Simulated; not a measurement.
Ionisation ladder of zirconium, from Zr22+ to Zr39+. Each ion is in the ground configuration listed by NIST, and IE = E(next ion) - E(this ion), with E = 0 for the bare nucleus. Method: Dirac Kohn-Sham, BLYP, spin-unpolarised, spherical densities, finite nucleus; open shells fill j = l - 1/2 first; Fermi nuclear charge, rms radius 4.2694 fm; computed with a radial shooting solver on a logarithmic mesh with Libxc functionals.

| species | configuration | E (hartree) | IE, Delta-SCF (eV) | -e(HOMO) (eV) | HOMO | <r> HOMO (bohr) | IE, NIST (eV) | kind | error (eV) |
|---|---|---|---|---|---|---|---|---|---|
| Zr22+ | [Ar] | -3308.13712 | 1094.0 | 1065.9 | 3p3/2 | 0.405 | 1092 | semi-emp. | +2.0 |
| Zr23+ | [Ne] 3s2 3p5 | -3267.93443 | 1150.6 | 1122.2 | 3p3/2 | 0.401 | 1145 | semi-emp. | +5.9 |
| Zr24+ | [Ne] 3s2 3p4 | -3225.65078 | 1207.9 | 1179.1 | 3p3/2 | 0.396 | 1205 | semi-emp. | +2.5 |
| Zr25+ | [Ne] 3s2 3p3 | -3181.26102 | 1265.8 | 1236.8 | 3p3/2 | 0.392 | 1277 | semi-emp. | -11.2 |
| Zr26+ | [Ne] 3s2 3p2 | -3134.74262 | 1345.4 | 1315.6 | 3p1/2 | 0.382 | 1344 | semi-emp. | +1.4 |
| Zr27+ | [Ne] 3s2 3p1 | -3085.30076 | 1405.2 | 1375.2 | 3p1/2 | 0.378 | 1392 | semi-emp. | +13.2 |
| Zr28+ | [Ne] 3s2 | -3033.66127 | 1528.2 | 1499.8 | 3s1/2 | 0.391 | 1525 | semi-emp. | +3.1 |
| Zr29+ | [Ne] 3s1 | -2977.50191 | 1584.2 | 1556.3 | 3s1/2 | 0.388 | 1582.4 | semi-emp. | +1.9 |
| Zr30+ | [Ne] | -2919.28214 | 3790.4 | 3707.9 | 2p3/2 | 0.140 | 3788 | semi-emp. | +2.4 |
| Zr31+ | [He] 2s2 2p5 | -2779.98928 | 3956.8 | 3873.2 | 2p3/2 | 0.138 | 3950 | semi-emp. | +6.8 |
| Zr32+ | [He] 2s2 2p4 | -2634.58095 | 4125.4 | 4040.7 | 2p3/2 | 0.136 | 4127 | semi-emp. | -1.6 |
| Zr33+ | [He] 2s2 2p3 | -2482.97703 | 4295.9 | 4210.3 | 2p3/2 | 0.135 | 4300 | semi-emp. | -4.1 |
| Zr34+ | [He] 2s2 2p2 | -2325.10695 | 4569.8 | 4481.0 | 2p1/2 | 0.130 | 4553 | semi-emp. | +16.8 |
| Zr35+ | [He] 2s2 2p1 | -2157.16873 | 4747.9 | 4658.8 | 2p1/2 | 0.128 | 4744 | semi-emp. | +3.9 |
| Zr36+ | [He] 2s2 | -1982.68826 | 5003.6 | 4930.6 | 2s1/2 | 0.151 | 4991 | semi-emp. | +12.6 |
| Zr37+ | [He] 2s1 | -1798.80914 | 5143.8 | 5075.8 | 2s1/2 | 0.150 | 5146.9 | theory | -3.2 |
| Zr38+ | [He] | -1609.77935 | 21610 | 21299 | 1s1/2 | 0.0368 | 21516.5 | theory | +93.9 |
| Zr39+ | 1s1 | -815.61393 | 22194 | 21917 | 1s1/2 | 0.0365 | 22236.7 | theory | -42.7 |

Reference values: NIST Atomic Spectra Database (exp. = measured, semi-emp. = semi-empirical, theory = theoretical value adopted there). Errors are taken from the NIST values before rounding. The ionisation energy per charge of the ion left behind rises most, in proportion, at Zr38+ ([He]), from 135.36 to 554.11 eV. Against the entries that are not theoretical the mean signed error is +0.1 % and the largest +0.9 %. Spin polarisation and multiplet splitting are left out, so open shells lie too high by an amount that depends on their filling.

Beside tabulated values, note that spin-unpolarised runs miss the spin-polarisation part of the exchange energy of open shells.

Cost: 18 timed runs behind this took 0.02 to 0.06 s of wall time each (median 0.04 s), on one thread (processor not recorded).
